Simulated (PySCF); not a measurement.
Structure from NMR data

An unknown has the formula C₉H₁₂. Its calculated NMR data are:

1H NMR (400 MHz, computed): δ 7.60 (m, 2H), 7.51 (m, 2H), 7.49 (m, 1H), 2.66 (sept, 1H), 1.28 (d, 6H).

13C{1H} NMR (computed): δ 155.4 (C), 134.2 (CH, 2C), 131.8 (CH, 2C), 131.6 (CH), 40.5 (CH), 27.3 (CH3, 2C).

PySCF 2.14 calculation with coordinates at the GFN2-xTB level and PBE0/pcSseg-1 with gauge-including orbitals; isolated molecule, a single conformation, equivalent nuclei averaged, non-relativistic.

Scale: 1H (σ = 31.72 ppm) and 13C (σ = 186.93 ppm) vs TMS (reference shieldings calculated alike).

Choose the structure that fits.
A. C1CC1[C@]12C[C@@H]3[C@H](C1)[C@@H]32
B. CC(C)c1ccccc1
C. CC1=CC=CC=C(C)C1

## Answers

B. 

- Rings plus π bonds: 4 (1 ring in the answer).
- 6 carbon signals for 9 carbons: some carbons are equivalent by symmetry or fast rotation.
- Carbon types of the structure: 1 × C, 6 × CH, 2 × CH3, which accounts for all hydrogens.
- δC 155.4: substituted aromatic carbon.
- δC 134.2, 131.8, 131.6: aromatic CH; the aromatic region.
- δC 40.5: sp3 CH on an aromatic ring; aliphatic region, no heteroatom directly attached.
- δC 27.3: methyl carbon; a saturated carbon with 1 carbon neighbour and no heteroatom attached.
- δH 2.66: hydrogen on an sp3 CH on an aromatic ring; benzylic-type position, deshielded by the ring.

The others: CC1=CC=CC=C(C)C1 would give 5 carbon signals, not 6; C1CC1[C@]12C[C@@H]3[C@H](C1)[C@@H]32 would give 7 signals for carbon-bound and other non-exchanging H, not 5.

Shifts are as computed. Against solution values, carbons near 30 ppm lie about +3 ppm off and those near 130 ppm about +5 ppm. Of 1211 compounds with measured shifts, 218 miss one by over three times the rms of a fit or turn the order of signals round; such compounds aren't used in these exercises. Multiplicities follow the n + 1 count of equivalent neighbours, as no J values were calculated; m marks all less simple cases, F and P coupling included.

Cost: 3 timed runs behind this (PBE0/pcSseg-1 NMR shielding; inputs of 21 atoms) needed 41 to 54 s of wall time each, on one thread of Arm Neoverse V1 (where recorded). Some hosts were shared, so the times are rough.
